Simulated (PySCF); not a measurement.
Compound: C4H10B (charge -1).
Numbering: `[BH3-:1][CH:2]1[CH2:3][CH2:4][CH2:5]1`

Geometry (PBE0-D3(BJ)/def2-SVP, Å), atoms numbered from 1 in this order:
```
atom  x, y, z in Å
B1     1.8627    0.5672    0.1465
C2     0.3111    0.4134   -0.3330
C3    -0.8465    0.5479    0.6948
C4    -1.6057   -0.5788   -0.0289
C5    -0.2680   -0.9882   -0.6711
H6     2.0995    1.7419    0.5142
H7     2.0678   -0.2106    1.1124
H8     2.6445    0.2692   -0.7871
H9     0.0792    1.0846   -1.1866
H10   -0.5044    0.2263    1.6943
H11   -1.3519    1.5247    0.8041
H12   -2.3058   -0.1730   -0.7811
H13   -2.1561   -1.3248    0.5769
H14   -0.2801   -1.3208   -1.7250
H15    0.2448   -1.7629   -0.0742
```

NICS = −σ at a ghost point: NICS(0) at the centroid of the ring atoms, NICS(1) 1 Å to either side along the normal of their mean plane, zz for the tensor component along that normal. Level: GIAO KT2/pcSseg-2 (PySCF, non-relativistic, gas phase) on the PBE0-D3(BJ)/def2-SVP geometry, one conformer.

Ring bond lengths (Å): C2–C3 1.554, C3–C4 1.539, C4–C5 1.539, C5–C2 1.554.

**Question.** What do the NICS probes read (ppm)?

**Answer.** 
```csv
ring,type,NICS(0),"NICS(1), two faces","NICS(1)zz, two faces",rms pucker (Å),"centre to ring atoms, mean (Å)"
C2–C3–C4–C5,4-membered carbocycle; formal bonds all single,0.0,-0.5 / -1.2,4.8 / 4.7,0.13,1.09
```

**Question.** What can be read from them?

**Answer.** 
- C2–C3–C4–C5: mean NICS(1)zz 4.8 ppm, deshielded. C2, C3, C4, C5 have four or more neighbours, so the value isn't read as a sign of a π ring current.

**Question.** How do the values depend on the level or the medium?

**Answer.** 
| level | NICS(0), C2–C3–C4–C5 | mean NICS(1)zz, C2–C3–C4–C5 |
| --- | --- | --- |
| KT2/pcSseg-2, gas | 0.0 | 4.8 |
| PBE0/pcSseg-1, gas | -0.6 | 4.1 |

The geometry is the same throughout.

Time: 59 s of wall time. Hardware: one thread of an x86-64 server, shared host. This is the whole shielding run at KT2/pcSseg-2, SCF included.
